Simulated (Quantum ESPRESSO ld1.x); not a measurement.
Results of a calculation; reference values are marked as such.
The astatine ion At3+, 82 electrons, occupied as [Hg] 6p2. Level of theory: Dirac Kohn-Sham, BLYP, spin-unpolarised, spherical densities, point nucleus; open shells fill j = l - 1/2 first (ld1.x of Quantum ESPRESSO 7.5).

Normalised radial functions P(r) = r R(r) (large component), r in bohr:

```
   r/bohr * 5p1/2, o 5d3/2, + 6p3/2 (the largest magnitude, 1.23, reaches the edge; | marks zero, & curves that meet)
  0.00196                             &*
 0.003068                             &*
 0.004802                             & *
 0.007517                             o+ *
  0.01186                             o+   *
  0.01856                             |o+    *
  0.02905                             | o+    *
  0.04547                             | + o*
  0.07117                         *   +       o
   0.1123                  *      +   |       o
   0.1758                            &*
   0.2751                 o           |    +          *
   0.4306                        o    *+
   0.6739  *                  +       |                o
    1.063         *                  +|                      o
    1.664                        *    |           o +
    2.605                             * o            +
    4.077                             &    +
    6.381                             &
```

5p1/2: eigenvalue -167.51 eV, 3 radial nodes at r = 0.0597, 0.177, 0.430 bohr, <r> = 0.834 bohr, 90 % of the charge inside 1.20 bohr. 5d3/2: eigenvalue -70.464 eV, 2 radial nodes at r = 0.171, 0.483 bohr, <r> = 1.10 bohr, 90 % of the charge inside 1.62 bohr. 6p3/2 (empty): eigenvalue -30.576 eV, 4 radial nodes at r = 0.0687, 0.194, 0.456, 1.10 bohr, <r> = 2.35 bohr, 90 % of the charge inside 3.37 bohr.

The run behind this took 2 s of wall time on one thread (processor not recorded).
